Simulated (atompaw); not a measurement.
## Ra: one change to a PAW (atompaw) potential, before and after

radium (Ra), PAW, made with atompaw 4.2.0.5 (LDA (PW92), scalar-relativistic). Core [Xe] 4f14 5d10 6s2, reference 6p6 6d0 7s2 7p0. Waves: 7s (bound): rc 3.00 bohr; 7s channel at 0.15 Ry: rc 3.00 bohr; 6p (bound): rc 3.00 bohr; 7p (bound, empty): rc 3.00 bohr; 6d (bound, empty): rc 3.00 bohr; 6d channel at 0.3 Ry: rc 3.00 bohr. Local part: troulliermartins scheme with l = 3 at 0 Ry, radius 2.70 bohr. Core correction: smooth core density matched at 2.25 bohr. Augmentation charge: besselshape compensation charge, radius 2.25 bohr; PAW radius 3.00 bohr; waves and projectors: custom polynom2 7 10 vanderbiltortho.

All-electron outer shells of the reference configuration (LDA (PW92), scalar-relativistic, ld1.x):

| shell | level (eV) | outermost node (bohr) | outermost maximum (bohr) |
| --- | --- | --- | --- |
| 5d | -69.26 | 0.46 | 0.88 |
| 6s | -35.19 | 0.86 | 1.51 |
| 6p | -16.70 | 0.98 | 1.84 |
| 7s | -3.42 | 1.99 | 4.00 |
| 6d | -1.43 | 1.22 | 3.03 |
| 7p | -1.06 | 2.56 | 5.74 |

Change: local potential bessel scheme, radius 2.70 bohr.

Cutoffs: the cutoffs (Ry, on a coarse ladder) from which the occupation-weighted sum of valence levels, in a spherical-Bessel basis at the reference potential, stays within 10 and 1 mRy of its value at 400 Ry; they do not see the model core or the augmentation charge, which bear on the density cutoff.

Q: What does the change do?

A: The potential gets neither clearly harder nor softer (18 Ry and 40 Ry → 18 Ry and 40 Ry); both files keep a bound ghost (s); the range in which the p phases agree widens (upper end 0.5 → at the end of the scan); the range in which the d phases agree widens (upper end 2.4 → 3.8).

| quantity | base | changed |
| --- | --- | --- |
| cutoff, loose | 18 Ry | 18 Ry |
| cutoff, tight | 40 Ry | 40 Ry |
| bound ghosts | s | s |
| s: phases at 3.02 bohr within 0.05 rad from the reference energy up to (Ry; the scan ends near 5) | 4.7 | 4.0 |
| p: phases at 3.02 bohr within 0.05 rad from the reference energy up to (Ry; the scan ends near 5) | 0.5 | to the end of the scan |
| d: phases at 3.02 bohr within 0.05 rad from the reference energy up to (Ry; the scan ends near 5) | 2.4 | 3.8 |
| lowest overlap eigenvalue by channel | s 0.42, p 0.83, d 0.92 | s 0.42, p 0.83, d 0.91 |

 A true bound ghost makes a file unfit for plane-wave use even where its test errors are small: the radial tests pick states by their node count and pass the ghost by. The cutoffs see the waves, projectors and local potential, not the compensation charge or the core.

Time and hardware: of two timed runs behind this, the shorter took 15 s of wall time and the longer 24 s, on one thread (processor not recorded).
